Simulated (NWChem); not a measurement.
|  | SMILES | formula | geometry optimised at |
|---|---|---|---|
| A | [SiH3]/C=C\I | C2H5ISi | PBE0/def2-SVP |
| B | O[SiH]1O[SiH2]O1 | Si2H4O3 | B3LYP/6-31G* (spherical d) |
| C | [N](=C=O)[AlH2] | CH2AlNO | PBE-D3(BJ)/def2-SVP |
| D | O=CC[SiH2]Cl | C2H5ClOSi | PBE0/def2-SVP |

Question: Rank by dipole moment, lowest first, as NWChem gives it at PBE/def2-SVP; def2 core potentials past Kr. Flexible species stand in one conformer each, which need not be the lowest.

Answer: A (0.99 D), B (1.34 D), C (1.76 D), D (2.20 D)
